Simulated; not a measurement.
Consider the redistribution: `[F][Zn][GaH2]` + `BC` → `[F][ZnH]` + `B[CH2][GaH2]`.

Calculated with an electronic-structure code (gas phase, PBE0-D4/def2-TZVP geometries, no zero-point term in ΔE). CBS: MP2 limit from def2 TZ/QZ plus the TZ coupled-cluster correction, frozen cores. This one scheme is used for every species. DFT in def2-TZVPP. HSE06 is defined as in plane-wave codes. For Ga outer-core shells are correlated without core-valence functions, which leaves a few kJ/mol of doubt a bond. Scalar relativity is left out up to krypton.

(1) Is it downhill or uphill in electronic energy at CCSD(T)/CBS, and by how much? (An estimate is asked.)

(2) What do these levels give: LDA (SPW92), BLYP-D4, r2SCANh-D4, ωB97M-V, B2PLYP, PBE-QIDH, HSE06, CAM-B3LYP, RPA@PBE/def2-TZVPP, HF/def2-SVP, MP2/def2-SVP, MP2/CBS(def2)? (Best estimate.)

(3) What do rigid-rotor, harmonic-oscillator terms from PBE0-D4/def2-TZVP frequencies (298.15 K, 1 bar) make of the CCSD(T)/CBS value? (An estimate is asked.)

Largest T1 diagnostic among the species: 0.018.

## Answers

(1) Computed: Uphill: ΔE = +0.30 eV.

(2) The calculation gave: LDA (SPW92) 0.23, BLYP-D4 0.35, r2SCANh-D4 0.30, ωB97M-V 0.31, B2PLYP 0.34, PBE-QIDH 0.28, HSE06 0.36, CAM-B3LYP 0.37, RPA@PBE/def2-TZVPP 0.16, HF/def2-SVP 0.56, MP2/def2-SVP 0.30, MP2/CBS(def2) 0.25 eV.

(3) Computed: ΔZPE = -0.06 eV, ΔH = +0.23 eV, ΔS = -4 J/(mol·K), ΔG = +0.24 eV. Modes under 50 cm⁻¹ make the entropy rough.

In def2-TZVPP, CCSD(T) changes the Hartree–Fock value by −0.26 eV (the triples alone add −0.04 eV) and MP2 by −0.31 eV. At CCSD(T), def2-SVP lies +0.07 eV from the extrapolated value and def2-TZVPP −0.08 eV. Leaving LDA and LC-ωPBE aside and taking each functional with its dispersion term where it has one, the values, not all of them listed here, spread over 0.12 eV, from B97M-V to BHLYP-D4. LDA lies −0.13 eV from PBE without D4.

Wall times of runs on species here (3 to 9 atoms): LC-wPBE/def2-TZVPP single point (4 runs), 0.91 to 2.3 s each; PBE0-D4/def2-TZVPP single point (4 runs), 0.81 to 2.7 s each; BHLYP-D4/def2-TZVPP single point (4 runs), 1 to 3.2 s each; B97M-V/def2-TZVPP single point (4 runs), 2.1 to 9.5 s each; PBE0-D4/def2-TZVP relaxation (4 runs), 4.9 to 15 s each; PBE0-D4/def2-TZVP vibrational analysis (4 runs), 9.5 to 85 s each. They ran on 2 threads of AMD EPYC 7R13 or Arm Neoverse V2 (where recorded). Some hosts were shared with other jobs. The program was a development build.
